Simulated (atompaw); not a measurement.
# Pseudopotential generation for Se (Z = 34): PAW (atompaw), PBEsol, scalar-relativistic.

atompaw 4.2.0.5 was run on this input:

```
Se 34
GGA-PBESOL scalarrelativistic loggrid 1500 logderivrange -3 5 201
4 4 3 0 0 0
4 1 4
0 0 0
c
c
c
v
c
c
v
c
1
1.55 1.30 1.35 1.50
y
-0.3
n
y
4.8
n
custom polynom gramschmidtortho sinc
2 -0.5 vpsmatchnc
1.45
1.45
1.55
1.55
PWSCFOUT
UPFDX 0.0125d0 UPFXMIN -7.d0 UPFZMESH 34.d0
END
```

Command:

```bash
atompaw < Se.input > Se.log
```

Output (summary file):

```
[... start of the log left out ...]
   4  1      4.0000000E+00 -4.7850140E-01

 Total energy
   Total                    :    -4856.60444275776263
   Valence                  :     -185.68261052299709

 PAW parameters:
       lmax =            1
         rc =    1.5522783379763911
        irc =         1034
   rc_shape =    1.3106240461117815
    rc_vloc =    1.3557405981982429
    rc_core =    1.5006225717043209
   Vloc: VPS match (norm-conservation) with l= 2;e=  -5.0000E-01
   Projector type: polynomial pseudization + Gram-Schmidt ortho.
   Sinc^2 compensation charge shape zeroed at   1.3106E+00

 Number of basis functions     4
 No.   n  nodes  l      Energy         Cp coeff         Occ
  1    4    3    0   -0.1270940E+01  0.1000000E+01  0.2000000E+01
  2  999    4    0   -0.3000000E+00 -0.1826633E-02  0.0000000E+00
  3    4    2    1   -0.4785014E+00  0.1000000E+01  0.4000000E+01
  4  999    3    1    0.4800000E+01  0.3935550E-01  0.0000000E+00

 Eigenvalues of overlap operator (in the basis of projectors):
    1       -2.41443787E+03
    2       -1.42289414E+01
    3        9.60131130E+00
    4        1.36785766E+01

The overlap operator has at least one negative eigenvalue!
It might be not positive definite...
Program is stopping.
This probably means that your projectors are too similar
or that your PAW basis is incomplete.
Advice: try to change your input parameters (f.i. : reference energies).
```

The run stopped because the overlap operator built from these waves and projectors is not positive definite.

The run took about 14 s on one core of a shared server CPU.
